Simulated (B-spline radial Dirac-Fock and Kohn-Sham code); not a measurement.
Electron momentum distribution of No⁴⁺: Compton profiles

System: No⁴⁺, configuration [Rn] 5f12.

Method: the impulse approximation on configuration-average Dirac-Fock orbitals. Computed with a B-spline atomic structure program. pz is in atomic units of momentum; subshell profiles are per electron, for a selection of subshells; open shells are spread over both j values by their weights.

```
  pz  J total   J 3d3/2   J 4s1/2   J 5s1/2   J 6p3/2
   0    9.103    0.0213    0.0965     0.191     0.353
0.14    9.083    0.0213    0.0965     0.190     0.353
 0.2    9.062    0.0213    0.0963     0.189     0.353
0.28    9.020    0.0213    0.0962     0.188     0.352
0.39    8.936    0.0213    0.0958     0.185     0.348
0.56    8.736    0.0213    0.0950     0.179     0.334
0.78    8.353    0.0213    0.0936     0.168     0.296
 1.1    7.631    0.0213    0.0907     0.149     0.211
 1.6    6.551    0.0213    0.0847     0.113    0.0849
 2.2    5.658    0.0213    0.0754    0.0731    0.0246
 3.1    4.559    0.0213    0.0593    0.0351    0.0178
 4.4    3.121    0.0213    0.0372    0.0219   0.00880
 6.1    2.132    0.0212    0.0183    0.0195   0.00210
 8.6    1.502    0.0209    0.0107   0.00687   0.00162
  12   0.9352    0.0195   0.00977   0.00294  0.000382
  17   0.5046    0.0153   0.00378   0.00165  0.000205
  24   0.2511   0.00856   0.00106  0.000311  7.04e-05
  34   0.1123   0.00285  0.000819  0.000237  1.50e-05
  48  0.04611  0.000557  0.000180  5.43e-05  1.21e-05
  68  0.01784  6.79e-05  3.28e-05  8.94e-06  4.13e-06
```

J(0) = 9.103. The 6p3/2 subshell gives the largest part, 16 %.

Mean momentum ⟨p⟩ by subshell (a.u.): 1s1/2 138, 2s1/2 48.9, 2p1/2 62.8, 2p3/2 46.7, 3s1/2 23.7, 3p1/2 28.1, 3p3/2 23.3, 3d3/2 28.0, 3d5/2 26.7, 4s1/2 12.7, 4p1/2 14.4, 4p3/2 12.4, 4d3/2 14.1, 4d5/2 13.5, 4f5/2 15.0, 4f7/2 14.7, 5s1/2 6.64, 5p1/2 7.17, 5p3/2 6.23, 5d3/2 6.44, 5d5/2 6.17, 5f5/2 5.36, 5f7/2 5.22, 6s1/2 2.86, 6p1/2 2.95, 6p3/2 2.42.
